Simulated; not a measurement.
# Nudged elastic band run: F4H4OSi

Input:

```yaml
crystal:
  periodic: [false, false, false]
  atoms:
    - { symbol: Si, position_ang: [-0.615671, 0.476845, -1.386908] }
    - { symbol: H, position_ang: [-1.527452, -0.640353, -1.591149] }
    - { symbol: F, position_ang: [-0.252077, 1.048371, -2.851755] }
    - { symbol: F, position_ang: [0.852583, 0.083018, -0.794784] }
    - { symbol: F, position_ang: [-1.169917, 1.748459, -0.583071] }
    - { symbol: H, position_ang: [-0.333146, -0.49116, 1.370607] }
    - { symbol: F, position_ang: [-1.130144, -0.533949, 0.820372] }
    - { symbol: H, position_ang: [1.537031, -1.241863, 2.057879] }
    - { symbol: O, position_ang: [1.127132, -0.379191, 1.898765] }
    - { symbol: H, position_ang: [1.511659, -0.070279, 1.060143] }
basis:
  gaussian: { orbitals: def2-SVP }
hamiltonian:
  xc: b3lyp
neb:
  order_check: false
  images: 7
  f_tol: 0.03
  max_iterations: 60
  final_atoms:
    - { symbol: Si, position_ang: [-0.38088206, 1.18019391, -1.27058871] }
    - { symbol: H, position_ang: [-0.74325474, -1.99986499, -0.19365495] }
    - { symbol: F, position_ang: [-0.02151956, 0.00251746, -2.27380698] }
    - { symbol: F, position_ang: [-0.16756692, 2.57924547, -1.99388595] }
    - { symbol: F, position_ang: [-1.88562392, 1.05419446, -0.78257791] }
    - { symbol: H, position_ang: [0.79370439, -0.02737753, 1.73583215] }
    - { symbol: F, position_ang: [0.59819617, 1.11300593, -0.00637855] }
    - { symbol: H, position_ang: [-0.44278323, -1.75491244, 0.46422934] }
    - { symbol: O, position_ang: [0.72541171, -0.82694, 2.27657309] }
    - { symbol: H, position_ang: [1.52431617, -1.32016427, 2.04435747] }
  initial_path:
    images:
      - { positions_ang: [[-0.615671, 0.476845, -1.386908], [-1.527452, -0.640353, -1.591149], [-0.252077, 1.048371, -2.851755], [0.852583, 0.083018, -0.794784], [-1.169917, 1.748459, -0.583071], [-0.333146, -0.49116, 1.370607], [-1.130144, -0.533949, 0.820372], [1.537031, -1.241863, 2.057879], [1.127132, -0.379191, 1.898765], [1.511659, -0.070279, 1.060143]] }
      - { positions_ang: [[-0.58068716, 0.52468676, -1.31346308], [-1.12741463, -0.73246954, -1.31251254], [-0.31964142, 0.82464387, -2.7899823], [0.81748394, 0.48826189, -0.8914741], [-1.36826479, 1.59821501, -0.66820639], [-0.23159578, -0.37182009, 1.40800466], [-0.92939414, -0.1689032, 0.83618791], [1.24412316, -1.26248457, 1.64587702], [0.9854356, -0.57939865, 1.8398905], [1.50995322, -0.32083347, 1.24577733]] }
      - { positions_ang: [[-0.54570331, 0.57252851, -1.24001816], [-0.72737727, -0.82458608, -1.03387609], [-0.38720585, 0.60091673, -2.72820961], [0.78238487, 0.89350578, -0.98816419], [-1.56661258, 1.44797101, -0.75334178], [-0.13004556, -0.25248018, 1.44540231], [-0.72864427, 0.19614261, 0.85200381], [0.95121532, -1.28310615, 1.23387505], [0.8437392, -0.7796063, 1.78101601], [1.50824745, -0.57138793, 1.43141166]] }
      - { positions_ang: [[-0.51071947, 0.62037027, -1.16657324], [-0.3273399, -0.91670262, -0.75523963], [-0.45477027, 0.3771896, -2.66643691], [0.74728581, 1.29874967, -1.08485429], [-1.76496037, 1.29772702, -0.83847717], [-0.02849534, -0.13314028, 1.48279997], [-0.52789441, 0.56118841, 0.86781972], [0.65830748, -1.30372772, 0.82187307], [0.70204279, -0.97981395, 1.72214151], [1.50654167, -0.8219424, 1.61704598]] }
      - { positions_ang: [[-0.47573563, 0.66821203, -1.09312832], [0.07269747, -1.00881916, -0.47660318], [-0.52233469, 0.15346247, -2.60466422], [0.71218675, 1.70399356, -1.18154439], [-1.96330815, 1.14748303, -0.92361256], [0.07305488, -0.01380037, 1.52019762], [-0.32714454, 0.92623422, 0.88363562], [0.36539964, -1.32434929, 0.4098711], [0.56034639, -1.18002161, 1.66326701], [1.50483589, -1.07249687, 1.80268031]] }
      - { positions_ang: [[-0.45202224, 0.7962075, -1.13749342], [-0.13129058, -1.25658062, -0.40586612], [-0.39713091, 0.11572621, -2.52194991], [0.49224833, 1.92280654, -1.38462978], [-1.9438871, 1.12416089, -0.8883539], [0.25321726, -0.01719466, 1.57410625], [-0.09580936, 0.97292715, 0.66113208], [0.16335392, -1.43199008, 0.42346066], [0.60161272, -1.0917512, 1.81659353], [1.50970596, -1.13441372, 1.8630996]] }
      - { positions_ang: [[-0.42830885, 0.92420297, -1.18185852], [-0.33527864, -1.50434207, -0.33512906], [-0.27192713, 0.07798996, -2.4392356], [0.27230991, 2.14161951, -1.58771517], [-1.92446604, 1.10083874, -0.85309524], [0.43337963, -0.02058895, 1.62801488], [0.13552582, 1.01962007, 0.43862854], [-0.0386918, -1.53963087, 0.43705022], [0.64287905, -1.0034808, 1.96992005], [1.51457603, -1.19633057, 1.92351889]] }
      - { positions_ang: [[-0.40459545, 1.05219844, -1.22622361], [-0.53926669, -1.75210353, -0.26439201], [-0.14672334, 0.04025371, -2.35652129], [0.05237149, 2.36043249, -1.79080056], [-1.90504498, 1.0775166, -0.81783658], [0.61354201, -0.02398324, 1.68192352], [0.36686099, 1.066313, 0.21612499], [-0.24073751, -1.64727166, 0.45063978], [0.68414538, -0.9152104, 2.12324657], [1.5194461, -1.25824742, 1.98393818]] }
      - { positions_ang: [[-0.38088206, 1.18019391, -1.27058871], [-0.74325474, -1.99986499, -0.19365495], [-0.02151956, 0.00251746, -2.27380698], [-0.16756692, 2.57924547, -1.99388595], [-1.88562392, 1.05419446, -0.78257791], [0.79370439, -0.02737753, 1.73583215], [0.59819617, 1.11300593, -0.00637855], [-0.44278323, -1.75491244, 0.46422934], [0.72541171, -0.82694, 2.27657309], [1.52431617, -1.32016427, 2.04435747]] }
```

Run as:

```bash
$ dft run input.yaml --threads 2 --pin off --max-ram 3072MiB --backend cpu --events-out ev --progress --plain --runs-dir out
```

Output, in part (warnings, iteration lines):

```
NEB end point (image 0): max|allowed force component| = 2.397e-2 eV/Å (the criterion of neb.relax_end_points is 1.000e-2)
NEB end point (image 8): max|allowed force component| = 1.290e-2 eV/Å (the criterion of neb.relax_end_points is 1.000e-2)
NEB iter   1: max|band force component| = 2.589e1 eV/Å  barrier→ = 9.0521 eV  barrier← = 9.4583 eV  Δτ_max = 0.2000 Å  (222 SCF iters)
NEB iter   2: max|band force component| = 6.576e0 eV/Å  barrier→ = 2.0502 eV  barrier← = 2.4565 eV  Δτ_max = 0.2000 Å  (195 SCF iters)
NEB iter   3: max|band force component| = 4.161e0 eV/Å  barrier→ = 1.4662 eV  barrier← = 1.8724 eV  Δτ_max = 0.1997 Å  (186 SCF iters)
NEB iter   4: max|band force component| = 1.674e0 eV/Å  barrier→ = 0.9770 eV  barrier← = 1.3833 eV  Δτ_max = 0.2000 Å  (184 SCF iters)
NEB iter   5: max|band force component| = 1.814e0 eV/Å  barrier→ = 0.7659 eV  barrier← = 1.1721 eV  Δτ_max = 0.0987 Å  (180 SCF iters)
NEB iter   6: max|band force component| = 1.380e0 eV/Å  barrier→ = 0.6721 eV  barrier← = 1.0783 eV  Δτ_max = 0.1040 Å  (174 SCF iters)
NEB iter   7: max|band force component| = 1.525e0 eV/Å  barrier→ = 0.6197 eV  barrier← = 1.0259 eV  Δτ_max = 0.0503 Å  (174 SCF iters)
NEB iter   8: max|band force component| = 7.519e-1 eV/Å  barrier→ = 0.5729 eV  barrier← = 0.9791 eV  CI = image 5  Δτ_max = 0.0999 Å  (166 SCF iters)
NEB iter   9: max|band force component| = 7.472e-1 eV/Å  barrier→ = 0.6771 eV  barrier← = 1.0834 eV  CI = image 5  Δτ_max = 0.1000 Å  (181 SCF iters)
NEB iter  10: max|band force component| = 5.145e-1 eV/Å  barrier→ = 0.7681 eV  barrier← = 1.1743 eV  CI = image 5  Δτ_max = 0.2000 Å  (175 SCF iters)
NEB iter  11: max|band force component| = 6.919e-1 eV/Å  barrier→ = 0.9569 eV  barrier← = 1.3631 eV  CI = image 5  Δτ_max = 0.2000 Å  (180 SCF iters)
NEB iter  12: max|band force component| = 8.330e-1 eV/Å  barrier→ = 1.1247 eV  barrier← = 1.5309 eV  CI = image 5  Δτ_max = 0.1975 Å  (171 SCF iters)
NEB iter  13: max|band force component| = 1.005e0 eV/Å  barrier→ = 1.1306 eV  barrier← = 1.5369 eV  CI = image 5  Δτ_max = 0.1010 Å  (170 SCF iters)
NEB iter  14: max|band force component| = 4.365e-1 eV/Å  barrier→ = 1.0817 eV  barrier← = 1.4879 eV  CI = image 5  Δτ_max = 0.0639 Å  (163 SCF iters)
NEB iter  15: max|band force component| = 1.989e-1 eV/Å  barrier→ = 1.0584 eV  barrier← = 1.4646 eV  CI = image 5  Δτ_max = 0.0669 Å  (172 SCF iters)
NEB iter  16: max|band force component| = 1.653e-1 eV/Å  barrier→ = 1.0537 eV  barrier← = 1.4599 eV  CI = image 5  Δτ_max = 0.0478 Å  (172 SCF iters)
NEB iter  17: max|band force component| = 7.036e-2 eV/Å  barrier→ = 1.0483 eV  barrier← = 1.4545 eV  CI = image 5  Δτ_max = 0.0277 Å  (164 SCF iters)
NEB iter  18: max|band force component| = 7.804e-2 eV/Å  barrier→ = 1.0455 eV  barrier← = 1.4517 eV  CI = image 5  Δτ_max = 0.0139 Å  (167 SCF iters)
NEB iter  19: max|band force component| = 4.467e-2 eV/Å  barrier→ = 1.0446 eV  barrier← = 1.4508 eV  CI = image 5  Δτ_max = 0.0277 Å  (165 SCF iters)
NEB iter  20: max|band force component| = 3.000e-2 eV/Å  barrier→ = 1.0439 eV  barrier← = 1.4502 eV  CI = image 5  Δτ_max = 0.0279 Å  (170 SCF iters)
NEB iter  21: max|band force component| = 8.260e-2 eV/Å  barrier→ = 1.0432 eV  barrier← = 1.4494 eV  CI = image 5  Δτ_max = 0.0139 Å  (168 SCF iters)
NEB iter  22: max|band force component| = 3.856e-2 eV/Å  barrier→ = 1.0427 eV  barrier← = 1.4490 eV  CI = image 5  Δτ_max = 0.0279 Å  (168 SCF iters)
NEB iter  23: max|band force component| = 3.241e-2 eV/Å  barrier→ = 1.0418 eV  barrier← = 1.4480 eV  CI = image 5  Δτ_max = 0.0279 Å  (169 SCF iters)
NEB iter  24: max|band force component| = 4.347e-2 eV/Å  barrier→ = 1.0409 eV  barrier← = 1.4471 eV  CI = image 5  Δτ_max = 0.0279 Å  (168 SCF iters)
NEB iter  25: max|band force component| = 5.368e-2 eV/Å  barrier→ = 1.0400 eV  barrier← = 1.4463 eV  CI = image 5  Δτ_max = 0.0560 Å  (169 SCF iters)
NEB iter  26: max|band force component| = 7.470e-2 eV/Å  barrier→ = 1.0383 eV  barrier← = 1.4446 eV  CI = image 5  Δτ_max = 0.0559 Å  (172 SCF iters)
NEB iter  27: max|band force component| = 8.583e-2 eV/Å  barrier→ = 1.0367 eV  barrier← = 1.4429 eV  CI = image 5  Δτ_max = 0.1116 Å  (173 SCF iters)
NEB iter  28: max|band force component| = 1.056e-1 eV/Å  barrier→ = 1.0341 eV  barrier← = 1.4403 eV  CI = image 5  Δτ_max = 0.0559 Å  (173 SCF iters)
NEB iter  29: max|band force component| = 1.027e-1 eV/Å  barrier→ = 1.0324 eV  barrier← = 1.4386 eV  CI = image 5  Δτ_max = 0.1113 Å  (173 SCF iters)
NEB iter  30: max|band force component| = 9.433e-2 eV/Å  barrier→ = 1.0300 eV  barrier← = 1.4363 eV  CI = image 5  Δτ_max = 0.1112 Å  (173 SCF iters)
NEB iter  31: max|band force component| = 7.195e-2 eV/Å  barrier→ = 1.0265 eV  barrier← = 1.4327 eV  CI = image 5  Δτ_max = 0.1102 Å  (177 SCF iters)
NEB iter  32: max|band force component| = 9.185e-2 eV/Å  barrier→ = 1.0233 eV  barrier← = 1.4296 eV  CI = image 5  Δτ_max = 0.0557 Å  (177 SCF iters)
NEB iter  33: max|band force component| = 9.836e-2 eV/Å  barrier→ = 1.0206 eV  barrier← = 1.4269 eV  CI = image 5  Δτ_max = 0.0279 Å  (170 SCF iters)
NEB iter  34: max|band force component| = 8.029e-2 eV/Å  barrier→ = 1.0192 eV  barrier← = 1.4254 eV  CI = image 5  Δτ_max = 0.0279 Å  (172 SCF iters)
NEB iter  35: max|band force component| = 6.819e-2 eV/Å  barrier→ = 1.0177 eV  barrier← = 1.4239 eV  CI = image 5  Δτ_max = 0.0557 Å  (166 SCF iters)
NEB iter  36: max|band force component| = 7.432e-2 eV/Å  barrier→ = 1.0146 eV  barrier← = 1.4208 eV  CI = image 5  Δτ_max = 0.1113 Å  (167 SCF iters)
NEB iter  37: max|band force component| = 9.006e-2 eV/Å  barrier→ = 1.0082 eV  barrier← = 1.4145 eV  CI = image 5  Δτ_max = 0.1111 Å  (178 SCF iters)
NEB iter  38: max|band force component| = 1.165e-1 eV/Å  barrier→ = 1.0030 eV  barrier← = 1.4092 eV  CI = image 5  Δτ_max = 0.0557 Å  (174 SCF iters)
NEB iter  39: max|band force component| = 9.324e-2 eV/Å  barrier→ = 0.9996 eV  barrier← = 1.4059 eV  CI = image 5  Δτ_max = 0.0557 Å  (168 SCF iters)
NEB iter  40: max|band force component| = 5.588e-2 eV/Å  barrier→ = 0.9963 eV  barrier← = 1.4025 eV  CI = image 5  Δτ_max = 0.0555 Å  (161 SCF iters)
NEB iter  41: max|band force component| = 1.042e-1 eV/Å  barrier→ = 0.9966 eV  barrier← = 1.4028 eV  CI = image 5  Δτ_max = 0.0278 Å  (167 SCF iters)
NEB iter  42: max|band force component| = 9.966e-2 eV/Å  barrier→ = 0.9942 eV  barrier← = 1.4005 eV  CI = image 5  Δτ_max = 0.0278 Å  (162 SCF iters)
NEB iter  43: max|band force component| = 4.528e-2 eV/Å  barrier→ = 0.9935 eV  barrier← = 1.3998 eV  CI = image 5  Δτ_max = 0.0556 Å  (162 SCF iters)
NEB iter  44: max|band force component| = 5.119e-2 eV/Å  barrier→ = 0.9930 eV  barrier← = 1.3992 eV  CI = image 5  Δτ_max = 0.0278 Å  (157 SCF iters)
NEB iter  45: max|band force component| = 5.398e-2 eV/Å  barrier→ = 0.9924 eV  barrier← = 1.3986 eV  CI = image 5  Δτ_max = 0.0280 Å  (164 SCF iters)
NEB iter  46: max|band force component| = 6.001e-2 eV/Å  barrier→ = 0.9917 eV  barrier← = 1.3980 eV  CI = image 5  Δτ_max = 0.0280 Å  (154 SCF iters)
NEB iter  47: max|band force component| = 5.079e-2 eV/Å  barrier→ = 0.9917 eV  barrier← = 1.3979 eV  CI = image 5  Δτ_max = 0.0279 Å  (163 SCF iters)
NEB iter  48: max|band force component| = 6.426e-2 eV/Å  barrier→ = 0.9913 eV  barrier← = 1.3975 eV  CI = image 5  Δτ_max = 0.0280 Å  (156 SCF iters)
NEB iter  49: max|band force component| = 6.011e-2 eV/Å  barrier→ = 0.9908 eV  barrier← = 1.3970 eV  CI = image 5  Δτ_max = 0.0279 Å  (160 SCF iters)
NEB iter  50: max|band force component| = 6.083e-2 eV/Å  barrier→ = 0.9907 eV  barrier← = 1.3970 eV  CI = image 5  Δτ_max = 0.0560 Å  (154 SCF iters)
NEB iter  51: max|band force component| = 5.494e-2 eV/Å  barrier→ = 0.9907 eV  barrier← = 1.3969 eV  CI = image 5  Δτ_max = 0.1105 Å  (145 SCF iters)
NEB iter  52: max|band force component| = 5.140e-2 eV/Å  barrier→ = 0.9906 eV  barrier← = 1.3968 eV  CI = image 5  Δτ_max = 0.1122 Å  (143 SCF iters)
NEB iter  53: max|band force component| = 8.290e-2 eV/Å  barrier→ = 0.9906 eV  barrier← = 1.3968 eV  CI = image 5  Δτ_max = 0.0554 Å  (154 SCF iters)
NEB iter  54: max|band force component| = 6.352e-2 eV/Å  barrier→ = 0.9905 eV  barrier← = 1.3967 eV  CI = image 5  Δτ_max = 0.0555 Å  (154 SCF iters)
NEB iter  55: max|band force component| = 8.287e-2 eV/Å  barrier→ = 0.9904 eV  barrier← = 1.3967 eV  CI = image 5  Δτ_max = 0.0557 Å  (137 SCF iters)
NEB iter  56: max|band force component| = 9.942e-2 eV/Å  barrier→ = 0.9904 eV  barrier← = 1.3967 eV  CI = image 5  Δτ_max = 0.0278 Å  (140 SCF iters)
NEB iter  57: max|band force component| = 5.420e-2 eV/Å  barrier→ = 0.9904 eV  barrier← = 1.3967 eV  CI = image 5  Δτ_max = 0.0553 Å  (145 SCF iters)
NEB iter  58: max|band force component| = 5.335e-2 eV/Å  barrier→ = 0.9904 eV  barrier← = 1.3967 eV  CI = image 5  Δτ_max = 0.1090 Å  (141 SCF iters)
NEB iter  59: max|band force component| = 7.718e-2 eV/Å  barrier→ = 0.9904 eV  barrier← = 1.3967 eV  CI = image 5  Δτ_max = 0.0552 Å  (140 SCF iters)
NEB iter  60: max|band force component| = 7.424e-2 eV/Å  barrier→ = 0.9904 eV  barrier← = 1.3967 eV  CI = image 5  Δτ_max = 0.0554 Å  (138 SCF iters)
Error: NEB band did not converge after 60 iterations: max|band force component| = 7.42e-2 eV/Å (threshold 3.0e-2); raise `neb.max_iterations` in a new run, which can start from the last band evaluated (`neb.initial_path`, with `crystal.atoms` and `neb.final_atoms` set to its first and last images), …
```

It did not converge within its limit. The band didn't meet its force threshold, so its energies are provisional: the largest band force was still 0.07 eV/Å, and over the last iterations the top stayed at 0.99 eV. Neighbouring images lie up to 3.0 Å apart, so the band is torn or far too coarse. Inner images lie below an end point, which means an intermediate or an end that isn't the lowest structure nearby. The orbitals stay closed-shell, which can raise the energy where a bond breaks towards radicals; this wasn't checked here.

Final band (atoms are numbered from 1 in the order of the input):

| image | path coordinate (Å) | energy (kJ/mol) | Si1–H2 (Å) | H6–F7 (Å) | H8–O9 (Å) |
| --- | --- | --- | --- | --- | --- |
| 0 | 0.00 | 0.0 | 1.46 | 0.97 | 0.97 |
| 1 | 0.83 | 1.4 | 1.46 | 0.97 | 0.97 |
| 2 | 1.67 | 4.4 | 1.46 | 0.97 | 0.97 |
| 3 | 2.50 | 10.6 | 1.46 | 0.97 | 0.97 |
| 4 | 3.34 | 38.1 | 1.48 | 1.01 | 0.98 |
| 5 | 4.17 | 95.6 | 1.61 | 1.57 | 1.12 |
| 6 | 7.14 | -53.4 | 4.11 | 2.47 | 2.30 |
| 7 | 10.12 | -38.1 | 3.70 | 2.09 | 2.37 |
| 8 | 13.09 | -39.2 | 3.38 | 2.09 | 2.35 |

Time of the run: 17 min on 2 threads of Arm Neoverse V1, with other jobs on the host, peak memory 0.26 GiB.
